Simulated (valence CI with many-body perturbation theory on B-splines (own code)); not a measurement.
## Forbidden lines of Ds XXIX

Calculated by configuration interaction combined with many-body perturbation theory (CI+MBPT): four valence electrons over a frozen Dirac-Fock core [Xe] 4f14 5d10, radial functions for each j: 8 s, 8 p, 9 d, 9 f, 6 g, 3 h, 2 i, with the one-electron correlation potential Σ1, the two-electron term Σ2, the three-electron term Σ3, Breit, model QED; selected CI, second order for the rest, scaled by the run's own slope (own B-spline code, finite nucleus).

The last digits are not significant, and no measured levels were compared; by estimate large intervals hold to a few tenths of a per cent, small ones and those within an open d or f shell to about a per cent. Core correlation moves these levels by up to 20000 cm⁻¹, and in measured spectra 5 to 20 % of such shifts remained as error; rates that hang on mixing are uncertain with them. The start configuration was taken from a lighter ion of the sequence.

Lines 51 to 95 of 95 in falling wavelength, among levels below 133660 cm⁻¹, chosen from the decays that carry over 1 % of a level's rate. Wavelengths and rates use the calculated energies. S is in atomic units (e²a₀⁴ for E2 and M2, e²a₀⁶ for E3), for M1 in squared Bohr magnetons. Weak lines are less certain than strong ones. Lines between different terms over intervals too small for the method are left out, as are lines whose strength nearly cancels. Where a level lies close to another of its J and parity, the split of strength between their lines is uncertain. The highest levels of a list are the least certain.

Levels are named by their leading jj configuration (3d3/2^4 stands for four electrons in 3d with j = 3/2), which in mixed levels can hold well under half, so a name can repeat and another be missing. Letters in brackets count levels of one name in rising energy.

| λ vac (Å) | Upper | Lower | Type | A (s⁻¹) | S (a.u.) |
| --- | --- | --- | --- | --- | --- |
| 1815 | (5f5/2^2 5f7/2^2) J=2 [b] | (5f5/2^3 5f7/2) J=2 [b] | M1 | 2.71e+03 | 3.01e+00 |
| 1813 | (5f5/2^2 5f7/2 6s) J=2 [b] | (5f5/2^3 6s) J=2 [a] | M1 | 1.04e+03 | 1.15e+00 |
| 1790 | (5f5/2^2 5f7/2^2) J=3 | (5f5/2^3 5f7/2) J=2 [a] | M1 | 3.08e+03 | 4.58e+00 |
| 1789 | (5f5/2^2 5f7/2^2) J=2 [a] | (5f5/2^3 5f7/2) J=3 [a] | M1 | 1.27e+03 | 1.35e+00 |
| 1770 | (5f5/2^3 5f7/2) J=2 [b] | (5f5/2^4) J=2 | M1 | 6.64e+02 | 6.83e-01 |
| 1761 | (5f5/2^2 5f7/2^2) J=3 | (5f5/2^3 5f7/2) J=3 [a] | M1 | 1.95e+03 | 2.76e+00 |
| 1754 | (5f5/2^2 5f7/2 6s) J=2 [c] | (5f5/2^3 6s) J=2 [b] | M1 | 6.79e+02 | 6.79e-01 |
| 1754 | (5f5/2^2 5f7/2 6s) J=3 [d] | (5f5/2^3 6s) J=3 | M1 | 1.34e+03 | 1.88e+00 |
| 1746 | (5f5/2^3 5f7/2) J=5 [c] | (5f5/2^3 5f7/2) J=4 [a] | M1 | 3.28e+02 | 7.12e-01 |
| 1746 | (5f5/2^2 5f7/2 6s) J=3 [b] | (5f5/2^3 6s) J=2 [a] | M1 | 1.85e+03 | 2.55e+00 |
| 1718 | (5f5/2^2 5f7/2 6s) J=1 [a] | (5f5/2^3 6s) J=1 | M1 | 2.19e+03 | 1.24e+00 |
| 1714 | (5f5/2^3 5f7/2) J=4 [a] | (5f5/2^4) J=4 | M1 | 3.20e+03 | 5.37e+00 |
| 1704 | (5f5/2^2 5f7/2^2) J=6 | (5f5/2^3 5f7/2) J=5 [a] | M1 | 6.88e+03 | 1.64e+01 |
| 1676 | (5f5/2^2 5f7/2^2) J=5 | (5f5/2^3 5f7/2) J=6 [a] | M1 | 1.76e+02 | 3.37e-01 |
| 1656 | (5f5/2^2 5f7/2^2) J=2 [b] | (5f5/2^3 5f7/2) J=3 [b] | M1 | 5.84e+02 | 4.92e-01 |
| 1653 | (5f5/2^2 5f7/2 6s) J=5 [a] | (5f5/2^3 6s) J=4 | M1 | 4.27e+03 | 7.86e+00 |
| 1625 | (5f5/2^2 5f7/2^2) J=9 | (5f5/2^3 5f7/2) J=8 | M1 | 2.83e+03 | 8.55e+00 |
| 1604 | (5f5/2^2 5f7/2^2) J=2 [a] | (5f5/2^3 5f7/2) J=1 [a] | M1 | 4.03e+03 | 3.09e+00 |
| 1604 | (5f5/2^2 5f7/2^2) J=2 [b] | (5f5/2^3 5f7/2) J=2 [a] | M1 | 1.30e+03 | 9.98e-01 |
| 1601 | (5f5/2^2 5f7/2^2) J=4 | (5f5/2^3 5f7/2) J=4 [a] | M1 | 4.46e+03 | 6.11e+00 |
| 1558 | (5f5/2^2 5f7/2 6s) J=3 [d] | (5f5/2^3 6s) J=2 [b] | M1 | 1.27e+03 | 1.25e+00 |
| 1538 | (5f5/2^2 5f7/2^2) J=5 | (5f5/2^3 5f7/2) J=4 [a] | M1 | 3.45e+03 | 5.12e+00 |
| 1522 | (5f5/2^2 5f7/2 6s) J=5 [b] | (5f5/2^3 6s) J=5 | M1 | 2.53e+03 | 3.63e+00 |
| 1492 | (5f5/2^2 5f7/2^2) J=1 | (5f5/2^3 5f7/2) J=1 [a] | M1 | 2.29e+03 | 8.46e-01 |
| 1483 | (5f5/2^3 5f7/2) J=6 [b] | (5f5/2^3 5f7/2) J=5 [a] | M1 | 1.69e+02 | 2.66e-01 |
| 1483 | (5f5/2^2 5f7/2 6s) J=2 [c] | (5f5/2^3 6s) J=2 [a] | M1 | 6.30e+02 | 3.81e-01 |
| 1472 | (5f5/2^3 5f7/2) J=3 [a] | (5f5/2^4) J=4 | M1 | 9.77e+02 | 8.09e-01 |
| 1472 | (5f5/2^2 5f7/2 6s) J=0 | (5f5/2^3 6s) J=1 | M1 | 1.91e+03 | 2.26e-01 |
| 1439 | (5f5/2^2 5f7/2 6s) J=1 [b] | (5f5/2^3 6s) J=2 [a] | M1 | 8.79e+02 | 2.91e-01 |
| 1435 | (5f5/2^3 5f7/2) J=5 [c] | (5f5/2^3 5f7/2) J=5 [a] | M1 | 1.60e+02 | 1.93e-01 |
| 1412 | (5f5/2^3 5f7/2) J=3 [b] | (5f5/2^4) J=4 | M1 | 3.57e+02 | 2.61e-01 |
| 1389 | (5f5/2^2 5f7/2 6s) J=4 [a] | (5f5/2^3 6s) J=4 | M1 | 2.62e+03 | 2.34e+00 |
| 1381 | (5f5/2^2 5f7/2 6s) J=2 [c] | (5f5/2^3 6s) J=1 | M1 | 1.09e+03 | 5.34e-01 |
| 1335 | (5f5/2^2 5f7/2^2) J=4 | (5f5/2^3 5f7/2) J=5 [a] | M1 | 1.57e+03 | 1.25e+00 |
| 1333 | (5f5/2^2 5f7/2 6s) J=6 [b] | (5f5/2^3 6s) J=5 | M1 | 4.25e+02 | 4.86e-01 |
| 1312 | (5f5/2^2 5f7/2 6s) J=3 [a] | (5f5/2^3 6s) J=4 | M1 | 2.46e+02 | 1.45e-01 |
| 1291 | (5f5/2^2 5f7/2^2) J=5 | (5f5/2^3 5f7/2) J=5 [a] | M1 | 1.06e+03 | 9.32e-01 |
| 1288 | (5f5/2^2 5f7/2 6s) J=5 [b] | (5f5/2^3 6s) J=4 | M1 | 6.57e+02 | 5.73e-01 |
| 1253 | (5f5/2^2 5f7/2 6s) J=4 [c] | (5f5/2^3 6s) J=5 | M1 | 4.20e+02 | 2.75e-01 |
| 1215 | (5f5/2^3 5f7/2) J=1 [b] | (5f5/2^4) J=2 | M1 | 2.33e+02 | 4.64e-02 |
| 1191 | (5f5/2^3 5f7/2) J=5 [b] | (5f5/2^4) J=4 | M1 | 3.39e+02 | 2.34e-01 |
| 1061 | (5f5/2^3 5f7/2) J=4 [b] | (5f5/2^4) J=4 | M1 | 1.91e+02 | 7.64e-02 |
| 1023 | (5f5/2^3 5f7/2) J=2 [c] | (5f5/2^4) J=2 | M1 | 3.58e+02 | 7.11e-02 |
| 930.2 | (5f5/2^3 5f7/2) J=4 [c] | (5f5/2^4) J=4 | M1 | 1.58e+02 | 4.23e-02 |
| 864.9 | (5f5/2^3 5f7/2) J=5 [c] | (5f5/2^4) J=4 | M1 | 1.31e+02 | 3.47e-02 |

Time and hardware: the calculation behind this took 8.1 min on one thread of Intel Xeon at 2.3 GHz. The host was shared with other jobs.
